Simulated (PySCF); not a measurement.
C$_{2}$H$_{3}$ClF$_{2}$Si (SMILES C=C[Si](F)(F)Cl), singlet, at a GFN2-xTB geometry, atoms displaced at random by about 0.03 Å a coordinate. Base run: R2SCAN/STO-3G, gradient run with PySCF.

The PySCF input:
```python
from pyscf import gto, scf, dft

mol = gto.Mole()
mol.atom = '''
    C    -2.65430475    0.67128804    0.29660110
    C    -1.44975836    0.85260391   -0.37526031
    Si    0.21325325    0.06358754    0.11139536
    F     0.05305093   -0.63150865    1.60577175
    F     1.23151977    1.28764542    0.44602876
    Cl    0.99471418   -1.10299118   -1.13908334
    H    -2.61364169   -0.04260325    1.17957053
    H    -3.52280664    1.03141900   -0.01972173
    H    -1.45186089    1.52268187   -1.22515307
'''
mol.basis = 'sto-3g'
mol.verbose = 4
mol.build()

mf = dft.RKS(mol)
mf.xc = 'r2scan'
mf.kernel()
g = mf.nuc_grad_method()
grad = g.kernel()
```

The coordinate followed is x of atom 3.

Each row names what was changed in the base input (with any setting that the change needs).

| change | dE/dx (Eh/bohr) | net force (Eh/bohr) |
|---|---|---|
| base | 0.075486 | 0.005594 |
| finite difference step (bohr) = 0.2; conv_tol = 1e-11 | 0.074821 | - |
| density fitting = on | 0.075477 | 0.005594 |
| grids.level = 1; grid_response = off | 0.075316 | 0.014934 |
| grids.level = 1; grid_response = on | 0.074719 | 0.000000 |
| conv_tol = 1e-6 | 0.075530 | 0.005594 |
| finite difference step (bohr) = 0.01; conv_tol = 1e-11 | 0.075864 | - |
| conv_tol = 1e-11 | 0.075486 | 0.005594 |
| finite difference step (bohr) = 1e-4; conv_tol = 1e-11 | 0.075867 | - |
| conv_tol = 1e-4 | 0.075403 | 0.005595 |
| finite difference step (bohr) = 0.05; conv_tol = 1e-11 | 0.075799 | - |
| density fitting = on; auxbasis_response = off | 0.075635 | 0.008667 |

The net force is zero for an exact gradient.
